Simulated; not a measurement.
# Molecular dynamics of N

input.yaml

```yaml
accuracy: low
crystal:
  lattice:
    - [8.862095, 0.0, 0.0]
    - [0.0, 8.862095, 0.0]
    - [0.0, 0.0, 8.862095]
  atoms:
    - { symbol: "N", position: [0.95652891, 0.6674142, 0.24713683] }
    - { symbol: "N", position: [0.84822017, 0.69314442, 0.19417498] }
    - { symbol: "N", position: [0.8729276, 0.63074314, 0.78343649] }
    - { symbol: "N", position: [0.95540085, 0.71611711, 0.74946116] }
    - { symbol: "N", position: [0.16779997, 0.84812062, 0.48669231] }
    - { symbol: "N", position: [0.2862313, 0.82951959, 0.51607874] }
    - { symbol: "N", position: [0.84262607, 0.30653667, 0.6028361] }
    - { symbol: "N", position: [0.86974954, 0.38545104, 0.51198559] }
    - { symbol: "N", position: [0.08146931, 0.27711036, 0.94268838] }
    - { symbol: "N", position: [0.09384584, 0.34994514, 0.84385112] }
    - { symbol: "N", position: [0.76085851, 0.08620849, 0.95333146] }
    - { symbol: "N", position: [0.82207582, 0.03947296, 0.85696756] }
    - { symbol: "N", position: [0.62899102, 0.67233849, 0.49821609] }
    - { symbol: "N", position: [0.58042744, 0.56725689, 0.4554472] }
    - { symbol: "N", position: [0.56721512, 0.7876042, 0.8293163] }
    - { symbol: "N", position: [0.45406508, 0.74019903, 0.81538996] }
    - { symbol: "N", position: [0.52975093, 0.90009285, 0.24448295] }
    - { symbol: "N", position: [0.4981688, 0.9443809, 0.13371551] }
    - { symbol: "N", position: [0.12866325, 0.88907805, 0.98672649] }
    - { symbol: "N", position: [0.20800405, 0.95683361, 0.920909] }
    - { symbol: "N", position: [0.45520211, 0.36098045, 0.87292368] }
    - { symbol: "N", position: [0.53026941, 0.39740383, 0.78207555] }
    - { symbol: "N", position: [0.53602636, 0.07632522, 0.62698169] }
    - { symbol: "N", position: [0.55234763, 0.11469443, 0.51078757] }
basis:
  ecutwfc: 420.0
kpoints:
  mp_grid: { grid: [1, 1, 1] }
hamiltonian:
  xc: lda
scf:
  occupations: { method: fermi_dirac, width: 0.05 }
  lower_state_search: "off"
md:
  timestep: 1
  n_steps: 200
  ensemble: nvt_langevin
  temperature: 700.0
  initial_velocities: maxwell_boltzmann
  seed: 108873
  friction: 0.02
```

Command:

```bash
$ dft run input.yaml --threads 1 --pin off --max-ram 3072MiB --backend cpu --events-out ev --progress --plain --runs-dir out
```

It starts from a partly relaxed structure (largest force component 0.13 eV/Å).

Output, in part (step lines):

```
md step     0: t =     0.00 fs  T =   670.8 K  F+E_penalty+E_count = -8966.75084581 eV  E_kin = 2.081086 eV  (10 SCF iters)
md step     1: t =     1.00 fs  T =   641.9 K  F+E_penalty+E_count = -8966.68559878 eV  E_kin = 1.991475 eV  (8 SCF iters)
md step     2: t =     2.00 fs  T =   598.6 K  F+E_penalty+E_count = -8966.53896314 eV  E_kin = 1.856949 eV  (9 SCF iters)
md step     3: t =     3.00 fs  T =   593.9 K  F+E_penalty+E_count = -8966.44094877 eV  E_kin = 1.842458 eV  (9 SCF iters)
md step     4: t =     4.00 fs  T =   582.0 K  F+E_penalty+E_count = -8966.45923752 eV  E_kin = 1.805587 eV  (9 SCF iters)
md step     5: t =     5.00 fs  T =   602.2 K  F+E_penalty+E_count = -8966.55696295 eV  E_kin = 1.868015 eV  (7 SCF iters)
md step     6: t =     6.00 fs  T =   651.8 K  F+E_penalty+E_count = -8966.66290389 eV  E_kin = 2.021996 eV  (7 SCF iters)
md step     7: t =     7.00 fs  T =   646.1 K  F+E_penalty+E_count = -8966.70740130 eV  E_kin = 2.004413 eV  (7 SCF iters)
[... lines left out ...]
md step   200: t =   200.00 fs  T =   614.3 K  F+E_penalty+E_count = -8965.88798659 eV  E_kin = 1.905707 eV  (9 SCF iters)
```

The steps, from the saved trajectory:

| time (fs) | T (K) | potential energy less start (eV) |
| --- | --- | --- |
| 0.0 | 671 | 0.000 |
| 6.0 | 652 | 0.088 |
| 12.0 | 635 | 0.229 |
| 18.0 | 664 | 0.398 |
| 24.0 | 608 | 0.404 |
| 30.0 | 683 | 0.347 |
| 36.0 | 614 | 0.289 |
| 42.0 | 686 | 0.264 |
| 48.0 | 674 | 0.355 |
| 54.0 | 624 | 0.458 |
| 60.0 | 574 | 0.567 |
| 66.0 | 695 | 0.508 |
| 72.0 | 721 | 0.413 |
| 78.0 | 705 | 0.502 |
| 84.0 | 727 | 0.621 |
| 90.0 | 571 | 0.890 |
| 96.0 | 561 | 0.874 |
| 102.0 | 623 | 0.733 |
| 108.0 | 746 | 0.625 |
| 114.0 | 703 | 0.594 |
| 120.0 | 813 | 0.704 |
| 126.0 | 708 | 0.755 |
| 132.0 | 739 | 0.680 |
| 138.0 | 747 | 0.638 |
| 144.0 | 707 | 0.665 |
| 150.0 | 730 | 0.724 |
| 156.0 | 808 | 0.788 |
| 162.0 | 720 | 0.787 |
| 168.0 | 818 | 0.694 |
| 174.0 | 822 | 0.593 |
| 180.0 | 713 | 0.743 |
| 186.0 | 697 | 0.677 |
| 192.0 | 629 | 0.786 |
| 198.0 | 591 | 0.966 |

All steps were run. A run of 0.2 ps of so small a system gives no equilibrium averages. Limits of this set-up: coarse k mesh, low accuracy level.

Mean squared displacements from the first frame to the last, about the centre of mass: N 1.33 Å².

Last frame:

```xyz
24
Lattice="8.8621 0.0000 0.0000 0.0000 8.8621 0.0000 0.0000 0.0000 8.8621" Properties=species:S:1:pos:R:3
N 8.253 6.141 2.264
N 8.265 6.592 3.239
N 8.171 6.100 6.485
N 7.135 6.431 6.408
N 2.108 8.101 3.949
N 2.161 7.933 2.865
N 8.228 2.634 5.363
N 7.915 2.374 4.287
N 0.522 3.120 8.210
N 1.134 3.948 8.613
N 6.628 0.496 7.104
N 7.665 0.628 6.905
N 5.029 4.745 3.815
N 5.542 3.796 3.721
N 4.236 6.660 7.672
N 3.892 5.649 7.674
N 6.143 9.164 0.861
N 5.083 9.065 1.028
N 0.550 8.790 8.936
N 1.482 8.973 8.395
N 3.760 2.598 7.892
N 4.806 2.909 7.684
N 4.956 0.394 5.141
N 4.621 0.727 4.173
```

Time of the run: 8.9 min on 1 thread of Arm Neoverse V2, on a shared host, peak memory 0.58 GiB.
